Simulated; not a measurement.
Polarisability of the radon ion Rn3+, [Hg] 6p3, at imaginary frequency. Calculated with a radial shooting solver on a logarithmic mesh with Libxc functionals: non-relativistic Kohn-Sham, LDA (Slater exchange, Perdew-Wang correlation), spin-polarised, spherical densities, point nucleus; open shells are filled with parallel spins first (spin-orbit coupling, left out, can overturn this in heavy ions); relativity is left out, which matters for an element this heavy. Response by self-consistent Sternheimer equations with the Hartree and adiabatic LDA kernel.

w (hartree)  alpha1(iw) (bohr^3)
0.00266                    12.84
0.0143                     12.83
0.0360                     12.80
0.0697                     12.69
0.118                      12.43
0.186                      11.88
0.280                      10.89
0.413                      9.341
0.605                      7.331
0.892                      5.208
1.35                       3.383
2.12                       2.019
3.59                       1.045
6.94                      0.4064
17.5                     0.09879

Static values: alpha1 = 12.84 bohr^3 (1.902 angstrom^3; uncoupled 22.94). C6 = 93.57, triple-dipole C9 = 839.3 atomic units. One-pole (London) frequency 4 C6 / (3 alpha1^2) = 0.757 hartree, against 1.292 for minus the highest occupied eigenvalue. The dipole shielding factor is 0.965, as the force sum rule N/Z = 0.965 demands.

The calculation behind this took 1.5 s on one thread (processor not recorded).
